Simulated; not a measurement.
`OC[CH2][InH2]` + CH₃SH → `C[S][InH2]` + `CCO` at 400 K and 1 bar (ligand exchange at the In–C bond).

Isolated molecules relaxed with PBE0-D4/def2-TZVP; ΔE leaves out vibrations. CCSD(T)/CBS adds triple-zeta CCSD(T) − MP2 to the extrapolated MP2 energy (def2 sets, frozen cores). This one scheme is used for every species. def2 core potentials past Kr. For In outer-core shells are correlated without core-valence functions, which leaves a few kJ/mol of doubt a bond. One conformer a species, not always the lowest. Close contacts that the SMILES don't draw, and that count in the energies: In···O 2.48 Å in `OC[CH2][InH2]`.

```json
{"species": "`OC[CH2][InH2]`", "CCSD(T)/CBS energy (Eh)": "-345.27060", "H − E (kJ/mol)": "245.9", "S (J/(mol·K))": "372.1"}
{"species": "CH₃SH", "CCSD(T)/CBS energy (Eh)": "-438.22835", "H − E (kJ/mol)": "138.7", "S (J/(mol·K))": "269.4"}
{"species": "`C[S][InH2]`", "CCSD(T)/CBS energy (Eh)": "-628.65181", "H − E (kJ/mol)": "161.3", "S (J/(mol·K))": "364.8"}
{"species": "`CCO`", "CCSD(T)/CBS energy (Eh)": "-154.88256", "H − E (kJ/mol)": "231.6", "S (J/(mol·K))": "290.7"}
```

H − E and S are ideal-gas, rigid-rotor, harmonic terms from PBE0-D4/def2-TZVP, for one conformer and one mirror image of each species. 1 Eh = 2625.50 kJ/mol, R = 8.31446 J/(mol·K).

Q: By hand: ΔE, ΔH, ΔS and ΔG.

A: ΔE = (-628.65181) + (-154.88256) − (-345.27060) − (-438.22835) = -0.03542 Eh = -93.0 kJ/mol. Δ(H − E) = 161.3 + 231.6 − 245.9 − 138.7 = 8.3, so ΔH = -84.7 kJ/mol. ΔS = 364.8 + 290.7 − 372.1 − 269.4 = 14.0 J/(mol·K). ΔG = -84.7 − 400 × (14.0)/1000 = -90.3 kJ/mol.

Q: By hand: the equilibrium constant, and the temperature at which ΔG would vanish if ΔH and ΔS stayed fixed.

A: log₁₀ K = −ΔG/(RT ln 10) = 11.8. ΔH and −TΔS have one sign here, so there is no such temperature.

The number of gas molecules stays the same, so ΔS is small and ΔH decides. A doubt of 5 kJ/mol in ΔE shifts log₁₀ K by 0.7 here. Other conformers and mirror images would add mixing entropy, several J/(mol·K) or more a flexible species. Modes under 60 cm⁻¹, often nearly free rotors, make the harmonic entropy too high. These are equilibria of isolated gas molecules and say nothing of rates. Largest T1 diagnostic: 0.014 (customary marks: 0.02 for closed shells, 0.045 for open ones).

Wall times of runs on species here (6 to 11 atoms): PBE0-D4/def2-TZVP relaxation (4 runs), 2.7 s to 1.8 min each; PBE0-D4/def2-TZVP vibrational analysis (4 runs), 7.5 s to 3.7 min each. They ran on 2 to 4 threads of Arm Neoverse V2 or Intel Xeon 6975P-C (where recorded). Some hosts were shared, and the program was a development build.
